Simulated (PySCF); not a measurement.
Someone meant to run CASSCF(9,8)/6-31G run with PySCF on C2H6Cl2Si, charge +1, doublet, geometry from GFN2-xTB (a state made from the parent by changing its charge; the spin is typed, not shown lowest).

Input for PySCF:
```python
from pyscf import gto, scf, mcscf
import numpy

mol = gto.Mole()
mol.atom = '''
    C     1.28031074   -1.62128130   -0.17886132
    Si   -0.01247346   -0.16449042    0.02997893
    C    -1.49804459   -1.25002580    0.70216661
    Cl    0.60220484    1.11496077    1.42924380
    Cl   -0.47080775    0.61780343   -1.74504585
    H     0.90772969   -2.35465290   -0.88664364
    H     2.19606892   -1.17633424   -0.55810483
    H     1.47087415   -2.09373200    0.77930478
    H    -2.32862589   -0.57172552    0.87669455
    H    -1.78095522   -1.99537953   -0.03405057
    H    -1.21781076   -1.73445863    1.63189785
'''
mol.basis = '6-31g'
mol.charge = 1
mol.spin = 1
mol.verbose = 4
mol.build()

mf = scf.ROHF(mol)
mf.kernel()
mc = mcscf.CASSCF(mf, 9, 8)
mc.fix_spin_(ss=0.75)
mc.kernel()
occ = numpy.linalg.eigvalsh(mc.fcisolver.make_rdm1(mc.ci, mc.ncas, mc.nelecas))[::-1]
ss = mc.fcisolver.spin_square(mc.ci, mc.ncas, mc.nelecas)[0]
print('natural occupations', occ.round(4), ' <S^2>', round(ss, 4))
```

It wrote (shortened):

```
initial guess = minao
damping factor = 0
level_shift factor = 0
DIIS = <class 'pyscf.scf.diis.CDIIS'>
diis_start_cycle = 1
diis_space = 8
diis_damp = 0
SCF conv_tol = 1e-09
SCF conv_tol_grad = None
SCF max_cycles = 50
direct_scf = True
direct_scf_tol = 1e-13
num. doubly occ = 32  num. singly occ = 1
Set gradient conv threshold to 3.16228e-05
init E= -1287.73875955428
  HOMO = -0.272676674057643  LUMO = 0.0860717446655674  gap/eV = 9.76204
cycle= 1 E= -1286.58913609835  delta_E= 1.15  |g|= 0.508  |ddm|= 1.95
  HOMO = -0.60182715955587  LUMO = -0.121832952131852  gap/eV = 13.06131
cycle= 2 E= -1286.67434444176  delta_E= -0.0852  |g|= 0.276  |ddm|= 1.04
  HOMO = -0.506404562538922  LUMO = -0.0742530870255187  gap/eV = 11.75944
cycle= 3 E= -1286.7042480646  delta_E= -0.0299  |g|= 0.0596  |ddm|= 0.363
  HOMO = -0.501117341389408  LUMO = -0.0548640905960625  gap/eV = 12.14317
cycle= 4 E= -1286.70591667066  delta_E= -0.00167  |g|= 0.0148  |ddm|= 0.0688
  HOMO = -0.502820173740298  LUMO = -0.0569454290039306  gap/eV = 12.13287
cycle= 5 E= -1286.70618034821  delta_E= -0.000264  |g|= 0.00645  |ddm|= 0.0345
  HOMO = -0.504086827986485  LUMO = -0.0566800382538761  gap/eV = 12.17456
cycle= 6 E= -1286.70622896071  delta_E= -4.86e-05  |g|= 0.00198  |ddm|= 0.016
  HOMO = -0.504098588654283  LUMO = -0.0564890902600659  gap/eV = 12.18007
cycle= 7 E= -1286.70623438323  delta_E= -5.42e-06  |g|= 0.000524  |ddm|= 0.00623
  HOMO = -0.504156033959774  LUMO = -0.056505114190019  gap/eV = 12.18120
cycle= 8 E= -1286.70623479104  delta_E= -4.08e-07  |g|= 0.000119  |ddm|= 0.00162
  HOMO = -0.504181255731962  LUMO = -0.0565063397626104  gap/eV = 12.18185
cycle= 9 E= -1286.70623481486  delta_E= -2.38e-08  |g|= 2.21e-05  |ddm|= 0.000395
  HOMO = -0.504178787222942  LUMO = -0.0565050771458839  gap/eV = 12.18182
cycle= 10 E= -1286.7062348156  delta_E= -7.36e-10  |g|= 4.41e-06  |ddm|= 5.8e-05
  HOMO = -0.504178016494067  LUMO = -0.0565050679723653  gap/eV = 12.18180
Extra cycle  E= -1286.70623481562  delta_E= -2.18e-11  |g|= 1.9e-06  |ddm|= 7.81e-06
converged SCF energy = -1286.70623481562
Traceback (most recent call last):
  File "input.py", line 28, in <module>
  File "site-packages/pyscf/mcscf/mc1step.py", line 870, in kernel
  File "site-packages/pyscf/mcscf/casci.py", line 875, in check_sanity
  File "site-packages/pyscf/mcscf/casci.py", line 825, in ncore
AssertionError
```

Task: Why isn't this the intended calculation, and what should change?

Result: The numbers of orbitals and electrons are swapped; PySCF takes orbitals first. The run stops with an error: `AssertionError`. Mend: CASSCF(mf, 8, 9).
```diff
 mf.kernel()
-mc = mcscf.CASSCF(mf, 9, 8)
+mc = mcscf.CASSCF(mf, 8, 9)
 mc.fix_spin_(ss=0.75)
```
The mended run converges to -1286.74809 Eh.
